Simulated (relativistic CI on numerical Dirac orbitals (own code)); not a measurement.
Calculated at this level of theory: Dirac-Coulomb-Breit CI, orbitals from a KLI potential per configuration, model QED (radiative potential, 1s self-energy scaled to tabulated hydrogen-like ionisation energies), unscaled Slater integrals (own radial code, finite nucleus).

Configurations in the expansion (outside the closed core [Ar] 3d10): 4s2.4p6.4d9, 4s2.4p6.4d8.4f, 4s2.4p5.4d10, 4s.4p6.4d10, 4s2.4p5.4d9.4f, 4s.4p6.4d9.4f, 4s2.4p6.4d8.5s, 4s2.4p6.4d7.4f.5s, 4s2.4p6.4d8.5p, 4s2.4p5.4d9.5s, 4s2.4p6.4d8.5f, 4s2.4p6.4d7.5s.5p, 4p6.4d10.4f, 4s2.4p5.4d9.5d, 4s.4p6.4d9.5s, 4s2.4p6.4d8.6p, 4p6.4d10.5p, 4p6.4d9.4f2, 4p6.4d8.4f3, 4p5.4d10.4f2, 4p5.4d9.4f3, 4p6.4d8.4f2.5s, 4p6.4d10.5s, 4p5.4d10.4f.5s, 4p6.4d9.5s2, 4p6.4d8.4f.5s2, 4p5.4d10.5s2, 4p5.4d9.4f.5s2. Double excitations out of closed p, d and f shells are left out; levels of such configurations are missing from the list, as are those of other unlisted configurations, and high levels can miss mixing partners. These lack a partner that the ground configuration has and come out too high: 4s2.4p6.4d8.5p, 4s2.4p5.4d9.5s, 4s2.4p6.4d8.5f, 4s2.4p5.4d9.5d, 4s2.4p6.4d8.6p.

At this charge energies of transitions that change n are usually good to better than 1 %, and those within a shell (Δn = 0) to a few per cent.

Outline of the computed level scheme of Ra XLIV. Lowest level of each configuration: 4s2.4p6.4d9 2D_5/2 at 0.000 eV; 4s2.4p6.4d8.4f 4F°_5/2 at 259.163 eV; 4s2.4p5.4d10 2P°_3/2 at 267.931 eV.

Some strong electric-dipole decays among the lowest 45 levels: 4s2.4p6.4d8.4f 4F°_5/2 → 4s2.4p6.4d9 2D_5/2 (2.9e+11 s⁻¹); 4s2.4p6.4d8.4f 4G°_7/2 → 4s2.4p6.4d9 2D_5/2 (2.6e+11 s⁻¹); 4s2.4p6.4d8.4f 2D°_3/2 → 4s2.4p6.4d9 2D_5/2 (2.4e+11 s⁻¹); 4s2.4p5.4d10 2P°_3/2 → 4s2.4p6.4d9 2D_5/2 (4.3e+10 s⁻¹); 4s2.4p6.4d8.4f 4D°_3/2 → 4s2.4p6.4d9 2D_5/2 (1.2e+10 s⁻¹); 4s2.4p6.4d8.4f 2F°_7/2 → 4s2.4p6.4d9 2D_5/2 (1.1e+10 s⁻¹); 4s2.4p6.4d8.4f 2P°_1/2 → 4s2.4p6.4d9 2D_3/2 (9.3e+09 s⁻¹); 4s2.4p6.4d8.4f 4D°_3/2 → 4s2.4p6.4d9 2D_5/2 (7.9e+09 s⁻¹).

LS names give the leading component of a level, which can be under half, so a name can repeat, a term be missing and a line seem to break the LS rules.

The run behind this took 8.3 s on one thread of Intel Xeon Platinum 8488C (Sapphire Rapids). The host was shared with other jobs, which can slow a run.
